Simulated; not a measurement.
HIMg (SMILES [MgH][I]), singlet, at a GFN2-xTB geometry (such geometries of metal compounds can be far from the true shape) (core potentials on I), with bond 3-1 at 1.8 times its length.

Here is a job for the program.
Input:
```yaml
crystal:
  periodic: [false, false, false]
  atoms:
    - {symbol: Mg, position_ang: [-0.00000000, -0.00000000, -2.03897867]}
    - {symbol: H, position_ang: [-0.00000000, -0.00000000, -3.60248512]}
    - {symbol: I, position_ang: [0.00000000, 0.00000000, 2.58451146]}
basis:
  gaussian:
    orbitals: def2-SVP
hamiltonian:
  xc: hf
magnetization: {spin_polarized: false}
correlation: {active_space: {window: {electrons: 6, orbitals: 6}}}
```

### Question
What total energy does CASSCF(6,6)/def2-SVP run with an electronic-structure code give?

### Answer
-496.7568 Eh

### Question
Predict the number of basis functions from CASSCF(6,6)/def2-SVP.

### Answer
49
